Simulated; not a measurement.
```yaml
crystal:
  periodic: [false, false, false]
  atoms:
    - {symbol: O, position_ang: [1.947625, 1.760110, 0.769866]}
    - {symbol: S, position_ang: [1.186133, 0.501652, 0.616593]}
    - {symbol: O, position_ang: [0.694550, -0.207031, 1.820911]}
    - {symbol: N, position_ang: [0.135355, 0.694758, -0.616044]}
    - {symbol: S, position_ang: [-1.148080, -0.294379, -0.802277]}
    - {symbol: O, position_ang: [-1.056330, -1.643938, -0.198346]}
    - {symbol: O, position_ang: [-1.640777, -0.147289, -2.189129]}
    - {symbol: C, position_ang: [-2.473913, 0.583512, 0.227851]}
    - {symbol: F, position_ang: [-2.081623, 0.755326, 1.500786]}
    - {symbol: F, position_ang: [-3.607064, -0.153975, 0.230903]}
    - {symbol: F, position_ang: [-2.767485, 1.792393, -0.290728]}
    - {symbol: C, position_ang: [2.455270, -0.688390, -0.133211]}
    - {symbol: F, position_ang: [3.381698, -1.007998, 0.798365]}
    - {symbol: F, position_ang: [1.880695, -1.824543, -0.560476]}
    - {symbol: F, position_ang: [3.093946, -0.120209, -1.175047]}
basis:
  gaussian: {orbitals: def2-TZVPD}
total_charge: -1
magnetization: {spin_polarized: true, initial_magnetization: 2}
hamiltonian: {xc: pbe0, dispersion: d4}
scf: {omitted_lower_state_checks: [starts]}
output: {orbitals: {seedname: orbitals}}
```

```sh
$ dft run in.yaml --threads 4 --pin off --events-out ev --progress --plain --max-ram 6963MiB
```

(1) Does this run fit into the memory that it is given?

Results:

(1) No. It has 603 basis functions, and the program plans for 13 GiB where 7 GiB are given.

Cost: the PBE0-D4/def2-TZVPD single point behind this (15 atoms in its input) lasted 23 s of wall time on 4 threads of Arm Neoverse V1. The host was shared, so the time is rough. The program was a development build.
